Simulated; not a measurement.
Values are calculated unless marked as measured or tabulated.
Species: Lr. Configuration: [Rn] 5f14 7s1 7p2 (not the ground configuration). Level of theory: Dirac Kohn-Sham, PBE, spin-unpolarised, spherical densities, finite nucleus; open shells fill j = l - 1/2 first; Fermi nuclear charge, rms radius 5.95 fm (estimated from 0.836 A^(1/3) + 0.57 fm) (a radial shooting solver on a logarithmic mesh with Libxc functionals).

Unscreened Slater integrals over Kohn-Sham orbitals (eV). Large and small components are both included. Empty in this configuration: 7p3/2.

\begin{tabular}{lr}
integral & value \\ \hline
F0(7p1/2,7p1/2) & 5.6924 \\
F0(7p1/2,7s1/2) & 6.3540 \\
G1(7p1/2,7s1/2) & 3.9908 \\
F0(7p1/2,5f7/2) & 7.4021 \\
G4(7p1/2,5f7/2) & 0.22328 \\
F0(7p1/2,5f5/2) & 7.4142 \\
G2(7p1/2,5f5/2) & 0.23823 \\
F0(7p1/2,7p3/2) & 5.0456 \\
G2(7p1/2,7p3/2) & 2.4717 \\
F0(7s1/2,7s1/2) & 7.3978 \\
F0(7s1/2,5f7/2) & 9.4540 \\
G3(7s1/2,5f7/2) & 0.45468 \\
F0(7s1/2,5f5/2) & 9.4773 \\
G3(7s1/2,5f5/2) & 0.42303 \\
F0(7s1/2,7p3/2) & 5.4474 \\
G1(7s1/2,7p3/2) & 2.4366 \\
F0(5f7/2,5f7/2) & 24.642 \\
F2(5f7/2,5f7/2) & 12.151 \\
F4(5f7/2,5f7/2) & 7.9272 \\
F6(5f7/2,5f7/2) & 5.8215 \\
F0(5f7/2,5f5/2) & 25.048 \\
F2(5f7/2,5f5/2) & 12.366 \\
F4(5f7/2,5f5/2) & 8.0749 \\
G2(5f7/2,5f5/2) & 12.341 \\
G4(5f7/2,5f5/2) & 8.0617 \\
G6(5f7/2,5f5/2) & 5.9240 \\
F0(5f7/2,7p3/2) & 6.0517 \\
F2(5f7/2,7p3/2) & 0.68036 \\
G2(5f7/2,7p3/2) & 0.16514 \\
G4(5f7/2,7p3/2) & 0.14466 \\
F0(5f5/2,5f5/2) & 25.473 \\
F2(5f5/2,5f5/2) & 12.604 \\
F4(5f5/2,5f5/2) & 8.2414 \\
F0(5f5/2,7p3/2) & 6.0595 \\
F2(5f5/2,7p3/2) & 0.65314 \\
G2(5f5/2,7p3/2) & 0.15753 \\
G4(5f5/2,7p3/2) & 0.13795 \\
F0(7p3/2,7p3/2) & 4.6078 \\
F2(7p3/2,7p3/2) & 2.4693 \\
\end{tabular}

Time and hardware: the run behind this took 0.23 s (wall time) on one thread (processor not recorded).
